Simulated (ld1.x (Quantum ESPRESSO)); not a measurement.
# Building the TM potential for Sc (PBE, scalar-relativistic).

The input file (ld1.x (Quantum ESPRESSO) 7.5):

```
&input
   title='Sc', zed=21., rel=1, dft='PBE', iswitch=3,
   config='[Ar] 3d1 4s2 4p0',
   nld=3, rlderiv=1.75, eminld=-6.0, emaxld=5.0, deld=0.02
 /
 &inputp
   pseudotype=2, tm=.true., lloc=-1, rcloc=1.35,
   nlcc=.false.,
   file_pseudopw='Sc.UPF', file_wfcaegen='ae.wfc', file_wfcncgen='nc.wfc', file_beta='beta', file_chi='chi'
 /
3
3S  1  0   2.00   0.00  1.55  1.55  0.0
3P  2  1   6.00   0.00  1.60  1.60  0.0
3D  3  2   1.00   0.00  1.30  1.30  0.0
 &test
   configts(1)='3s2 3p6 3d1 4s2 4p0'
 /
```

Command:

```bash
ld1.x < Sc.in > Sc.out
```

The program printed (shortened: banner, matrices, multipoles, cross overlaps and the repeated all-electron block are left out):

```
Program LD1 v.7.5
     --------------------------- All-electron run ----------------------------

     Sc
     scalar relativistic calculation

     atomic number is 21.00
     dft =PBE   lsd =0 sic =0 latt =0  beta=0.20 tr2=1.0E-14
     Exchange-correlation= PBE
                           (   1   4   3   4   0   0   0)
     mesh =1173 r(mesh) = 100.03074 a.u. xmin = -7.00 dx = 0.01250
     1 Ry =  13.60569312 eV, c = 137.03599908

     n l     nl                  e(Ry)          e(Ha)          e(eV)
     1 0     1S 1( 2.00)      -323.1935      -161.5967     -4397.2714
     2 0     2S 1( 2.00)       -34.8626       -17.4313      -474.3293
     2 1     2P 1( 6.00)       -28.5366       -14.2683      -388.2602
     3 0     3S 1( 2.00)        -4.0453        -2.0226       -55.0389
     3 1     3P 1( 6.00)        -2.4714        -1.2357       -33.6245
     3 2     3D 1( 1.00)        -0.2376        -0.1188        -3.2333
     4 0     4S 1( 2.00)        -0.3074        -0.1537        -4.1829
     4 1     4P 1( 0.00)        -0.1078        -0.0539        -1.4672

     final scf error:  6.8E-15 reached in  24 iterations

     Etot =   -1528.114898 Ry,    -764.057449 Ha,  -20791.062353 eV

     Ekin =    1539.719939 Ry,     769.859969 Ha,   20948.956985 eV
     Encl =   -3630.004249 Ry,   -1815.002125 Ha,  -49388.723849 eV
     Eh   =     639.917212 Ry,     319.958606 Ha,    8706.517205 eV
     Exc  =     -77.747799 Ry,     -38.873899 Ha,   -1057.812693 eV

     normalization and overlap integrals

     s(1S/1S) =  1.000000  <r> =   0.0730  <r2> =    0.0072  r(max) =   0.0476
     s(2S/2S) =  1.000000  <r> =   0.3435  <r2> =    0.1396  r(max) =   0.2845
     s(2P/2P) =  1.000000  <r> =   0.3077  <r2> =    0.1170  r(max) =   0.2329
     s(3S/3S) =  1.000000  <r> =   1.0748  <r2> =    1.3329  r(max) =   0.9213
     s(3P/3P) =  1.000000  <r> =   1.1685  <r2> =    1.6103  r(max) =   0.9685
     s(3D/3D) =  1.000000  <r> =   1.8688  <r2> =    4.8199  r(max) =   1.0974
     s(4S/4S) =  1.000000  <r> =   3.7207  <r2> =   15.9307  r(max) =   3.1361
     s(4P/4P) =  1.000000  <r> =   5.0669  <r2> =   30.1083  r(max) =   4.0268

     ------------------------ End of All-electron run ------------------------

     --------------------- Generating NC pseudopotential ---------------------

      Generating local potential from pseudized AE potential:
      Matching radius rcloc =   1.3500

      Local pseudo, rcloc= 1.357 Estimated cut-off energy=    13.36 Ry

      Wfc   3S  rcut= 1.538  Using Troullier-Martins method

      Wfc   3P  rcut= 1.617  Using Troullier-Martins method

      Wfc   3D  rcut= 1.291  Using Troullier-Martins method

     ------------------- End of pseudopotential generation -------------------

     Computing logarithmic derivative in   1.75373
     Computing logarithmic derivative in   1.75373
     Computing the partial wave expansion
     R is outside the sphere for l=    0 j= 0.00
     R is outside the sphere for l=    1 j= 0.00
     R is outside the sphere for l=    2 j= 0.00

     ---------------------- Testing the pseudopotential ----------------------

     Sc
     scalar relativistic calculation

     atomic number is 21.00   valence charge is 11.00
     dft =PBE   lsd =0 sic =0 latt =0  beta=0.20 tr2=1.0E-14
     mesh =1173 r(mesh) = 100.03074 xmin = -7.00 dx = 0.01250

     n l     nl             e AE (Ry)        e PS (Ry)    De AE-PS (Ry)
     1 0     3S   1( 2.00)       -4.04529       -4.04529        0.00000
     2 1     3P   1( 6.00)       -2.47136       -2.47137        0.00001
     3 2     3D   1( 1.00)       -0.23765       -0.23763       -0.00001
     2 0     4S   1( 2.00)       -0.30744       -0.31641        0.00897  !
     3 1     4P   1( 0.00)       -0.10784       -0.10811        0.00028

     eps = 4.2E-15  iter = 14

     Etot =   -1528.114898 Ry,    -764.057449 Ha,  -20791.062353 eV
     Etotps =   -93.611062 Ry,     -46.805531 Ha,   -1273.643388 eV

     Ekin =      35.224902 Ry,      17.612451 Ha,     479.259211 eV
     Encl =    -196.698688 Ry,     -98.349344 Ha,   -2676.221987 eV
     Ehrt =      73.353048 Ry,      36.676524 Ha,     998.019061 eV
     Ecxc =     -11.845264 Ry,      -5.922632 Ha,    -161.163026 eV
     Epseu=       6.354939 Ry,       3.177470 Ha,      86.463352 eV

     ---------------------- End of pseudopotential test ----------------------
```

Generation and configuration tests took about 1.4 s on one core of a shared server CPU.

Transferability test of the new file with ld1.x, input:

```
&input
   title='Sc', zed=21., rel=1, dft='PBE', iswitch=2,
   config='[Ar] 3d1 4s2 4p0'
 /
 &test
   file_pseudo='Sc.UPF', nconf=8,
   configts(1)='3s2 3p6 3d1 4s2 4p0',
   configts(2)='3s2 3p6 3d1 4s1 4p0',
   configts(3)='3s2 3p6 3d1 4s0 4p0',
   configts(4)='3s2 3p6 3d0 4s0 4p0',
   configts(5)='3s2 3p6 3d2 4s1 4p0',
   configts(6)='3s2 3p6 3d1 4s0 4p2',
   configts(7)='3s2 3p6 3d1 4s0 4p1',
   configts(8)='3s2 3p5 3d1 4s2 4p0'
 /
```

```bash
ld1.x < Sc.test.in > Sc.test.out
```

Pseudopotential blocks of its output, shortened (energy terms left out):

```
     ---------------------- Testing the pseudopotential ----------------------

     n l     nl             e AE (Ry)        e PS (Ry)    De AE-PS (Ry)
     1 0     3S   1( 2.00)       -4.04529       -4.04529        0.00000
     2 1     3P   1( 6.00)       -2.47136       -2.47137        0.00001
     3 2     3D   1( 1.00)       -0.23765       -0.23763       -0.00001
     2 0     4S   1( 2.00)       -0.30744       -0.31641        0.00897  !
     3 1     4P   1( 0.00)       -0.10784       -0.10811        0.00028

     eps = 4.2E-15  iter = 14

     Etot =   -1528.114898 Ry,    -764.057449 Ha,  -20791.062354 eV
     Etotps =   -93.611062 Ry,     -46.805531 Ha,   -1273.643388 eV

     ---------------------- End of pseudopotential test ----------------------

          ---------------------- Testing the pseudopotential ----------------------

     n l     nl             e AE (Ry)        e PS (Ry)    De AE-PS (Ry)
     1 0     3S   1( 2.00)       -4.55962       -4.56874        0.00913  !
     2 1     3P   1( 6.00)       -2.98553       -2.99446        0.00892  !
     3 2     3D   1( 1.00)       -0.73259       -0.74007        0.00748  !
     2 0     4S   1( 1.00)       -0.71496       -0.73089        0.01594  !
     3 1     4P   1( 0.00)       -0.46454       -0.46771        0.00317

     eps = 4.0E-15  iter = 12

     Etot =   -1527.608007 Ry,    -763.804003 Ha,  -20784.165754 eV
     Etotps =   -93.091907 Ry,     -46.545954 Ha,   -1266.579925 eV
     dEtot_ae =       0.506891 Ry
     dEtot_ps =       0.519155 Ry,   Delta E=      -0.012264 Ry

     ---------------------- End of pseudopotential test ----------------------

          ---------------------- Testing the pseudopotential ----------------------

     n l     nl             e AE (Ry)        e PS (Ry)    De AE-PS (Ry)
     1 0     3S   1( 2.00)       -5.17445       -5.19765        0.02321  !
     2 1     3P   1( 6.00)       -3.59787       -3.62043        0.02255  !
     3 2     3D   1( 1.00)       -1.31651       -1.33575        0.01924  !
     2 0     4S   1( 0.00)       -1.16788       -1.19494        0.02706  !
     3 1     4P   1( 0.00)       -0.86361       -0.87235        0.00873  !

     eps = 2.0E-15  iter =  9

     Etot =   -1526.669560 Ry,    -763.334780 Ha,  -20771.397535 eV
     Etotps =   -92.132355 Ry,     -46.066177 Ha,   -1253.524544 eV
     dEtot_ae =       1.445338 Ry
     dEtot_ps =       1.478708 Ry,   Delta E=      -0.033370 Ry

     ---------------------- End of pseudopotential test ----------------------

          ---------------------- Testing the pseudopotential ----------------------

     n l     nl             e AE (Ry)        e PS (Ry)    De AE-PS (Ry)
     1 0     3S   1( 2.00)       -6.35247       -6.37972        0.02725  !
     2 1     3P   1( 6.00)       -4.74819       -4.77236        0.02416  !
     3 2     3D   1( 0.00)       -2.37412       -2.39386        0.01974  !
     2 0     4S   1( 0.00)       -1.83203       -1.87933        0.04731  !
     3 1     4P   1( 0.00)       -1.44936       -1.46185        0.01249  !

     eps = 3.7E-15  iter = 14

     Etot =   -1524.841626 Ry,    -762.420813 Ha,  -20746.527221 eV
     Etotps =   -90.284256 Ry,     -45.142128 Ha,   -1228.379876 eV
     dEtot_ae =       3.273272 Ry
     dEtot_ps =       3.326807 Ry,   Delta E=      -0.053535 Ry

     ---------------------- End of pseudopotential test ----------------------

          ---------------------- Testing the pseudopotential ----------------------

     n l     nl             e AE (Ry)        e PS (Ry)    De AE-PS (Ry)
     1 0     3S   1( 2.00)       -3.83249       -3.83722        0.00473
     2 1     3P   1( 6.00)       -2.27013       -2.27509        0.00495
     3 2     3D   1( 2.00)       -0.10033       -0.10389        0.00356
     2 0     4S   1( 1.00)       -0.26152       -0.26968        0.00816  !
     3 1     4P   1( 0.00)       -0.08693       -0.08804        0.00111

     eps = 6.9E-15  iter = 14

     Etot =   -1527.992327 Ry,    -763.996163 Ha,  -20789.394689 eV
     Etotps =   -93.482296 Ry,     -46.741148 Ha,   -1271.891425 eV
     dEtot_ae =       0.122571 Ry
     dEtot_ps =       0.128767 Ry,   Delta E=      -0.006196 Ry

     ---------------------- End of pseudopotential test ----------------------

          ---------------------- Testing the pseudopotential ----------------------

     n l     nl             e AE (Ry)        e PS (Ry)    De AE-PS (Ry)
     1 0     3S   1( 2.00)       -4.22795       -4.24374        0.01579  !
     2 1     3P   1( 6.00)       -2.65288       -2.66845        0.01557  !
     3 2     3D   1( 1.00)       -0.39726       -0.40936        0.01210  !
     2 0     4S   1( 0.00)       -0.40093       -0.41657        0.01564  !
     3 1     4P   1( 2.00)       -0.18429       -0.18842        0.00413

     eps = 6.7E-16  iter = 12

     Etot =   -1527.697869 Ry,    -763.848934 Ha,  -20785.388386 eV
     Etotps =   -93.173807 Ry,     -46.586903 Ha,   -1267.694220 eV
     dEtot_ae =       0.417029 Ry
     dEtot_ps =       0.437256 Ry,   Delta E=      -0.020227 Ry

     ---------------------- End of pseudopotential test ----------------------

          ---------------------- Testing the pseudopotential ----------------------

     n l     nl             e AE (Ry)        e PS (Ry)    De AE-PS (Ry)
     1 0     3S   1( 2.00)       -4.64854       -4.66808        0.01953  !
     2 1     3P   1( 6.00)       -3.07339       -3.09257        0.01918  !
     3 2     3D   1( 1.00)       -0.80993       -0.82565        0.01572  !
     2 0     4S   1( 0.00)       -0.76187       -0.78234        0.02046  !
     3 1     4P   1( 1.00)       -0.50828       -0.51483        0.00655  !

     eps = 4.7E-15  iter = 10

     Etot =   -1527.355903 Ry,    -763.677951 Ha,  -20780.735705 eV
     Etotps =   -92.826446 Ry,     -46.413223 Ha,   -1262.968133 eV
     dEtot_ae =       0.758995 Ry
     dEtot_ps =       0.784617 Ry,   Delta E=      -0.025622 Ry

     ---------------------- End of pseudopotential test ----------------------

          ---------------------- Testing the pseudopotential ----------------------

     n l     nl             e AE (Ry)        e PS (Ry)    De AE-PS (Ry)
     1 0     3S   1( 2.00)       -5.07379       -5.06422       -0.00956  !
     2 1     3P   1( 5.00)       -3.47299       -3.45999       -0.01300  !
     3 2     3D   1( 1.00)       -1.12452       -1.11474       -0.00978  !
     2 0     4S   1( 2.00)       -0.84732       -0.86542        0.01809  !
     3 1     4P   1( 0.00)       -0.55672       -0.55534       -0.00138

     eps = 3.4E-15  iter = 14

     Etot =   -1525.161927 Ry,    -762.580964 Ha,  -20750.885146 eV
     Etotps =   -90.663181 Ry,     -45.331591 Ha,   -1233.535419 eV
     dEtot_ae =       2.952970 Ry
     dEtot_ps =       2.947881 Ry,   Delta E=       0.005089 Ry

     ---------------------- End of pseudopotential test ----------------------
```
